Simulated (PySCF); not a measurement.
**Spinor energies of Cm⁶⁷⁺ (curium, charge +67)**

Start: [Ar] 3d10 4s1; 4s1/2 filled at m_j = +1/2. Calculated with PySCF 2.14 in an uncontracted even-tempered set (15 s from 13 bohr⁻², ratio 2.8; 14 p from 17 bohr⁻², ratio 2.8; 8 d from 30 bohr⁻², ratio 2.8; 4 f from 66 bohr⁻², ratio 3): generalised Hartree-Fock with the X2C-1e Hamiltonian and a Gaussian nucleus; one run each with spin-orbit coupling (SO) switched off, then screened by Boettger's factors.

```
spinor shell  electrons  ε, spin-free (eV)  ε, screened SO (eV)  weight of nominal j (screened SO)  rms radius, screened SO (bohr)
       1s1/2          2          -133536.9            -133439.5                              1.000                          0.0143
       2s1/2          2           -29072.1             -29042.8                              1.000                          0.0578
       2p1/2          2           -24649.7             -28198.4                              1.000                          0.0482
       2p3/2          4           -24649.7             -23434.6                              1.000                          0.0583
       3s1/2          2           -10505.4             -10497.3                              1.000                           0.146
       3p1/2          2            -9260.8             -10129.3                              1.000                           0.138
       3d3/2          4            -8269.2              -8410.0                              1.000                           0.134
       3d5/2          6            -8269.2              -8173.8                              1.000                           0.139
       4s1/2          1            -5173.6              -5171.8                              1.000                           0.299
```

Q: Where does 3p3/2 lie, and what is the 3p spin-orbit splitting (screened SO)?

A: At -8954.8 eV, 1174.5 eV above 3p1/2.

```csv
quantity,spin-free,screened SO
E (hartree),-27090.67316,-27199.55184
M_J,1/2,1/2
⟨J²⟩,0.750,0.750
⟨L²⟩,0.000,0.209
⟨S²⟩,0.750,0.959
```

Each row is a mean over spinors that exchange with the open shell spreads, by up to 9.110 eV (3s1/2).

Breit and QED terms are absent; they matter most for the inner s and p1/2 levels.

Densities and radii are taken from the X2C orbitals without a picture-change correction, which distorts them close to the nucleus.

Without spin-orbit coupling the j labels of p, d and f shells carry no meaning; the spin-free column gives the mean over the occupied spinors of each nl shell.
